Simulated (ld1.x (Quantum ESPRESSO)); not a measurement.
## Pseudopotential generation for zinc (Zn): TM, PBE, fully relativistic.

| Property | Result |
| --- | --- |
| Element | Zn |
| Generator | ld1.x (Quantum ESPRESSO) 7.5 |
| Type | norm-conserving Troullier–Martins (Kleinman–Bylander form) |
| Functional | PBE |
| Relativity | fully relativistic |
| Frozen core | [Ne] 3s2 |
| Valence charge | 18 |
| Reference configuration | 3p6 3d10 4s1.5 4p0 (charge +0.5) |
| Partial waves | 4s (bound): rc 1.80 bohr; 3p (bound): rc 1.05 bohr; 3d (bound): rc 1.20 bohr |
| Local potential | all-electron potential smoothed inside 1.65 bohr (lloc = -1) |
| Core correction | Bessel-smoothed model core inside 0.75 bohr |

Open shells are filled in proportion to 2j + 1 (rel_dist='average').

All-electron outer shells of the reference configuration (PBE, scalar-relativistic, ld1.x):

```tsv
shell	level (eV)	outermost node (bohr)	outermost maximum (bohr)
3s	-133.85	0.28	0.59
3p	-88.02	0.25	0.59
3d	-14.74	–	0.57
4s	-9.84	0.85	2.04
4p	-4.24	0.92	2.75
```

What the tests gave:

- Cutoffs needed: 180 Ry and over 300 Ry (the cutoffs (Ry, on a coarse ladder) from which the occupation-weighted sum of valence levels, in a spherical-Bessel basis at the reference potential, stays within 10 and 1 mRy of its value at 400 Ry)
- Ghost test: no extra level below or beside the all-electron valence levels (s, p1/2, p3/2, d3/2, d5/2, f tested) (spherical-Bessel basis up to 400 Ry, 20 bohr box)
- Configuration tests: 1 of 7 tests not solved or not reliable

Generation and tests took about 1.8 s on one core of a shared server CPU.
